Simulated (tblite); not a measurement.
**Question.** Give a GFN2-xTB geometry of `[H]/N=C\C(C)(C)[SiH2]OC`.

**Answer.** 
```xyz
21
C5H13NOSi angstrom
C      3.1649    0.1763   -0.3894
O      1.7736    0.0682   -0.3444
Si     0.8170    0.1601    0.9551
C     -0.9414   -0.0305    0.2230
C     -1.0701   -1.3441   -0.5485
C     -1.9442   -0.0044    1.3750
C     -1.1727    1.1570   -0.6586
N     -1.1015    1.2616   -1.9072
H      3.4694    0.1899   -1.4358
H      3.4986    1.0948    0.0963
H      3.6308   -0.6734    0.1141
H      0.9706    1.4378    1.6575
H      1.0838   -0.9256    1.9072
H     -2.0431   -1.4048   -1.0387
H     -0.2911   -1.4332   -1.3031
H     -0.9777   -2.1876    0.1321
H     -1.8725    0.9280    1.9305
H     -2.9625   -0.1027    0.9990
H     -1.7570   -0.8239    2.0654
H     -1.4262    2.0722   -0.1257
H     -0.8576    0.4012   -2.3949
```

Orientation and origin are arbitrary. Atoms count from 1 in this order. Of the pairs four or more bonds apart, C5···H21 is among the closest relative to their van der Waals radii: 2.55 Å, 88 % of the sum of Bondi's values. Si3 (oxygen-bound silicon) is distorted tetrahedral (angles from 103.3° to 111.9°). O2 (silyl ether oxygen) is bent (angle 127.7°). The C–C distances run from 1.497 Å (C4–C7, drawn single) to 1.529 Å (C4–C5, drawn single), a spread of 0.032 Å.

Bonds between heavy atoms (Å): C1–O2 1.396, O2–Si3 1.616, Si3–C4 1.914, C4–C5 1.529, C4–C6 1.528, C4–C7 1.497, C7=N8 1.255.

Structure optimised with GFN2-xTB, isolated species.

Point group: C1 (no symmetry element, even within 0.4 Å). Its GFN2-xTB frequencies are all real (lowest 43 cm⁻¹). The numbers are those of one conformer (C1–O2–Si3–C4 178°, O2–Si3–C4–C5 58°, Si3–C4–C7–N8 101°). 3 starts were optimised and ended at 0.00, 0.02 and 0.19 kcal/mol (GFN2-xTB); the lowest of these is shown.

These are computed values.

Wall times with 21 atoms in the input: GFN2-xTB harmonic vibrations run, 0.89 s; GFN2-xTB geometry optimisation, 1.2 s. They ran on one thread of Arm Neoverse V1. Each time covers all that its run computed. The hosts were shared with other jobs, which can slow a run.
